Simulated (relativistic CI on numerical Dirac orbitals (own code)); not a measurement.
# Line list: Electric-dipole lines, Rn⁴⁵⁺

Calculated at this level of theory: Dirac-Coulomb-Breit CI, orbitals from a KLI potential per configuration, model QED (radiative potential, 1s self-energy scaled to tabulated hydrogen-like ionisation energies), unscaled Slater integrals (own radial code, finite nucleus).

Configurations in the expansion (outside the closed core [Ar] 3d10): 4s2 4p6 4d5, 4s2 4p6 4d4 4f, 4s2 4p5 4d6, 4s 4p6 4d6, 4s2 4p5 4d5 4f, 4s 4p6 4d5 4f, 4s2 4p6 4d4 5s, 4s2 4p6 4d3 4f 5s, 4s2 4p6 4d4 5p, 4s2 4p6 4d4 5d, 4s2 4p5 4d5 5s, 4p6 4d6 4f, 4s2 4p6 4d4 5f, 4s2 4p6 4d3 5s 5p, 4s 4p6 4d4 4f 5s, 4s2 4p6 4d4 5g, 4s2 4p6 4d4 6s, 4p6 4d7, 4p5 4d8, 4p5 4d7 4f, 4s2 4p6 4d3 5s2, 4s2 4p6 4d2 4f 5s2, 4s2 4p5 4d3 4f 5s2, 4s 4p6 4d3 4f 5s2. Double excitations out of closed p, d and f shells are left out; levels of such configurations are missing from the list, as are those of other unlisted configurations, and high levels can miss mixing partners. These lack a partner that the ground configuration has and come out too high: 4s2 4p5 4d5 5s.

```
λ vac (Å)                     Lower                          Upper   A (s⁻¹)        gf  Branching (%)
   37.071    4s2 4p6 4d5 4D_3/2 [5]   4s2 4p6 4d4 4f 4D°_3/2 [334]  2.17e+12  1.79e+00           44.8
   37.099    4s2 4p6 4d5 4G_7/2 [3]   4s2 4p6 4d4 4f 2G°_9/2 [325]  1.12e+12  2.32e+00           25.2
   37.106    4s2 4p6 4d5 6S_5/2 [2]   4s2 4p6 4d4 4f 4D°_7/2 [300]  2.18e+12  3.60e+00           56.7
   37.159    4s2 4p6 4d5 6S_5/2 [2]   4s2 4p6 4d4 4f 6P°_3/2 [299]  2.99e+12  2.48e+00           77.5
   37.164    4s2 4p6 4d5 2D_5/2 [1]   4s2 4p6 4d4 4f 2D°_5/2 [180]  3.89e+12  4.83e+00           99.6
   37.174   4s2 4p6 4d5 2H_11/2 [4]  4s2 4p6 4d4 4f 2I°_11/2 [326]  1.30e+12  3.23e+00           32.3
   37.181    4s2 4p6 4d5 4G_7/2 [3]   4s2 4p6 4d4 4f 2F°_7/2 [322]  7.10e+11  1.18e+00           18.0
   37.194    4s2 4p6 4d5 2D_5/2 [1]      4s2 4p5 4d6 2F°_5/2 [177]  1.93e+12  2.40e+00           98.6
   37.210    4s2 4p6 4d5 2D_5/2 [7]   4s2 4p6 4d4 4f 2G°_7/2 [350]  1.12e+12  1.86e+00           42.2
   37.280    4s2 4p6 4d5 4G_7/2 [3]   4s2 4p6 4d4 4f 4F°_7/2 [318]  1.60e+12  2.66e+00           38.4
   37.310    4s2 4p6 4d5 4G_7/2 [3]   4s2 4p6 4d4 4f 2D°_5/2 [316]  1.92e+12  2.40e+00           60.1
   37.326    4s2 4p6 4d5 4P_1/2 [8]   4s2 4p6 4d4 4f 4D°_1/2 [357]  4.42e+12  1.85e+00           88.0
   37.328    4s2 4p6 4d5 2D_5/2 [1]   4s2 4p6 4d4 4f 2D°_3/2 [171]  3.74e+12  3.12e+00           98.7
   37.381    4s2 4p6 4d5 6S_5/2 [2]   4s2 4p6 4d4 4f 2F°_5/2 [292]  2.13e+12  2.68e+00           88.2
   37.383    4s2 4p6 4d5 2D_5/2 [1]   4s2 4p6 4d4 4f 2D°_3/2 [169]  9.84e+11  8.24e-01           94.7
   37.413    4s2 4p6 4d5 2D_5/2 [7]   4s2 4p6 4d4 4f 2F°_5/2 [342]  1.18e+12  1.49e+00           53.2
   37.415    4s2 4p6 4d5 2F_7/2 [9]   4s2 4p6 4d4 4f 2G°_9/2 [351]  3.37e+12  7.07e+00           87.3
   37.435    4s2 4p6 4d5 2F_7/2 [9]   4s2 4p6 4d4 4f 2G°_7/2 [350]  1.09e+12  1.82e+00           40.9
   37.438    4s2 4p6 4d5 2G_9/2 [6]  4s2 4p6 4d4 4f 2I°_11/2 [329]  5.79e+11  1.46e+00           68.8
   37.439    4s2 4p6 4d5 6S_5/2 [2]      4s2 4p5 4d6 4D°_5/2 [289]  1.39e+12  1.76e+00           81.0
   37.470    4s2 4p6 4d5 2G_9/2 [6]  4s2 4p6 4d4 4f 2I°_11/2 [326]  2.71e+12  6.85e+00           67.5
   37.476    4s2 4p6 4d5 2D_5/2 [1]   4s2 4p6 4d4 4f 4D°_7/2 [166]  3.34e+12  5.63e+00           99.3
   37.477   4s2 4p6 4d5 2H_11/2 [4]  4s2 4p6 4d4 4f 2I°_13/2 [313]  4.49e+12  1.32e+01          100.0
   37.479    4s2 4p6 4d5 2D_5/2 [7]   4s2 4p6 4d4 4f 2F°_5/2 [340]  1.27e+12  1.61e+00           60.2
   37.490    4s2 4p6 4d5 2D_5/2 [1]   4s2 4p6 4d4 4f 4H°_7/2 [165]  9.74e+11  1.64e+00           99.4
   37.491    4s2 4p6 4d5 2G_9/2 [6]   4s2 4p6 4d4 4f 2G°_9/2 [325]  2.54e+12  5.36e+00           57.0
   37.536   4s2 4p6 4d5 2D_3/2 [10]   4s2 4p6 4d4 4f 2F°_5/2 [381]  2.45e+12  3.11e+00           78.9
   37.582    4s2 4p6 4d5 2D_5/2 [7]   4s2 4p6 4d4 4f 4D°_3/2 [334]  2.29e+12  1.94e+00           47.1
   37.589    4s2 4p6 4d5 6S_5/2 [2]   4s2 4p6 4d4 4f 2F°_5/2 [286]  7.34e+11  9.33e-01           73.4
   37.597    4s2 4p6 4d5 4D_3/2 [5]   4s2 4p6 4d4 4f 4F°_5/2 [311]  2.49e+12  3.16e+00           76.0
   37.675    4s2 4p6 4d5 2G_9/2 [6]   4s2 4p6 4d4 4f 4F°_7/2 [318]  2.27e+12  3.86e+00           54.6
   37.731   4s2 4p6 4d5 2H_11/2 [4]  4s2 4p6 4d4 4f 2H°_11/2 [304]  2.35e+12  6.03e+00           80.9
   37.755    4s2 4p6 4d5 4G_7/2 [3]   4s2 4p6 4d4 4f 4D°_5/2 [302]  9.58e+11  1.23e+00           44.3
   37.780    4s2 4p6 4d5 4G_7/2 [3]   4s2 4p6 4d4 4f 4F°_9/2 [301]  2.31e+12  4.93e+00           68.9
   37.790   4s2 4p6 4d5 2H_11/2 [4]  4s2 4p6 4d4 4f 2I°_11/2 [303]  1.13e+12  2.90e+00           62.1
   37.813    4s2 4p6 4d5 2D_5/2 [7]   4s2 4p6 4d4 4f 2F°_7/2 [322]  1.40e+12  2.40e+00           35.5
   37.841    4s2 4p6 4d5 4G_7/2 [3]   4s2 4p6 4d4 4f 2H°_9/2 [298]  5.05e+11  1.08e+00           64.3
   37.879   4s2 4p6 4d5 2H_11/2 [4]   4s2 4p6 4d4 4f 4F°_9/2 [301]  8.26e+11  1.78e+00           24.7
   38.037   4s2 4p6 4d5 2D_3/2 [10]   4s2 4p6 4d4 4f 2D°_3/2 [368]  3.51e+12  3.05e+00           92.1
   38.046    4s2 4p6 4d5 2F_7/2 [9]   4s2 4p6 4d4 4f 2F°_7/2 [322]  1.60e+12  2.79e+00           40.8
   38.095    4s2 4p6 4d5 2G_9/2 [6]  4s2 4p6 4d4 4f 2I°_11/2 [303]  5.19e+11  1.35e+00           28.5
   39.907  4s2 4p6 4d5 2I_13/2 [15]  4s2 4p6 4d4 4f 2I°_13/2 [389]  6.79e+11  2.27e+00           67.2
   39.950   4s2 4p6 4d5 4D_7/2 [12]   4s2 4p6 4d4 4f 4F°_9/2 [380]  7.78e+11  1.86e+00           44.2
   39.996  4s2 4p6 4d5 4G_11/2 [13]   4s2 4p6 4d4 4f 4F°_9/2 [380]  8.04e+11  1.93e+00           45.7
   43.598  4s2 4p6 4d5 2I_13/2 [15]     4s2 4p5 4d6 2H°_11/2 [288]  8.76e+11  3.00e+00           62.2
```

Terms are leading LS components. Brackets give the number of a level in order of energy, since labels repeat. The list gives strong lines, with weight on those to low levels, without lines whose two gauges differ by over a factor of 2.5, among the lowest 400 of 10805 levels, so that lines to higher ones, which can be the strongest, are missing. Levels whose partners in the same complex of configurations lie outside the list can be far off, and so can their lines. Rates are taken at the computed energies, electric ones in the length gauge.

At this charge energies of transitions that change n are usually good to better than 1 %, and those within a shell (Δn = 0) to a few per cent.

LS names give the leading component of a level, which can be under half, so a name can repeat, a term be missing and a line seem to break the LS rules.

Run time: the calculation behind this took 11 s of wall time on one thread of AMD EPYC 9R45 (Zen 5). The host was shared with other jobs, which can slow a run.
